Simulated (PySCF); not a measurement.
Precursor series Ta OH-CH3. Isolated molecules, 0 K electronic values unless said otherwise. One relaxed conformer stands for each flexible species; it need not be the lowest.

The HOMO–LUMO gap from two functionals at the same geometries (TPSS-D3(BJ)/def2-SVP), both in PySCF: PBE-D3(BJ)/def2-TZVP and B3LYP-D3(BJ)/def2-TZVP. B3LYP has the VWN-RPA correlation part, as in Gaussian. 

| species | PBE-D3(BJ)/def2-TZVP (eV) |
|---|---|
| 0 of 5 OH replaced by CH3 ([Ta(OH)5]) | 5.11 |
| 2 of 5 OH replaced by CH3 ([Ta(OH)3(CH3)2]) | 4.39 |
| 3 of 5 OH replaced by CH3 ([Ta(OH)2(CH3)3]) | 3.81 |
| 4 of 5 OH replaced by CH3 ([Ta(OH)(CH3)4]) | 3.07 |

What does B3LYP-D3(BJ)/def2-TZVP give for each?


- 0 of 5 OH replaced by CH3 ([Ta(OH)5]): 7.11
- 2 of 5 OH replaced by CH3 ([Ta(OH)3(CH3)2]): 6.18
- 3 of 5 OH replaced by CH3 ([Ta(OH)2(CH3)3]): 5.59
- 4 of 5 OH replaced by CH3 ([Ta(OH)(CH3)4]): 4.87
Over these rows, drawn at random from the members with no instability flagged (it was tested for open shells, ions and some series alone), PBE minus B3LYP-D3(BJ): mean -1.84 eV, from -2.00 eV to -1.78 eV.
